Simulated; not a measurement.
All-electron atom: Pt28+ in [Kr] 4d10 4f4.

Calculated with a radial shooting solver on a logarithmic mesh with Libxc functionals: scalar-relativistic Kohn-Sham, r2SCAN, spin-unpolarised, spherical densities, finite nucleus; meta-GGA in the generalised Kohn-Sham scheme; Fermi nuclear charge, rms radius 5.427 fm.

Energy parts (Ry):
| part | energy |
|---|---|
| total | -36079.7209 |
| kinetic | 40307.3010 |
| electron-nucleus | -86046.5117 |
| Hartree | 10293.0233 |
| exchange-correlation | -633.5336 |

Orbitals (lengths in bohr, moments of r in powers of bohr; <r^-3> diverges for s and p1/2):
orbital  occ.  eigenvalue (Ry)  <r^-3>      <r>
1s          2        -5839.155       -  0.01715
2s          2        -1085.580       -  0.07236
2p          6        -950.0373   24230  0.06525
3s          2        -309.2305       -   0.1864
3p          6        -269.5460    5569   0.1874
3d         10        -226.5861   693.3   0.1698
4s          2        -116.6163       -   0.3981
4p          6        -102.8130    1511   0.4166
4d         10        -86.27498   176.0   0.4256
4f          4        -68.56593   39.83   0.4118

The highest occupied level is 4f at -932.89 eV. The density falls to 0.001 e/bohr^3 at r = 1.23 bohr. The electron density at the nucleus is 2.115e+06 e/bohr^3 (large components only). For comparison, the ionisation energy in NIST's Atomic Spectra Database is 980 eV (theoretical). In exact Kohn-Sham theory the highest level is minus the ionisation energy, but local and semilocal functionals leave it too shallow, through self-interaction and a potential that decays too fast; potentials with the right tail come closer.

Beside tabulated values, note that spin-unpolarised runs miss the spin-polarisation part of the exchange energy of open shells.

The run behind this took 0.09 s of wall time on one thread (processor not recorded).
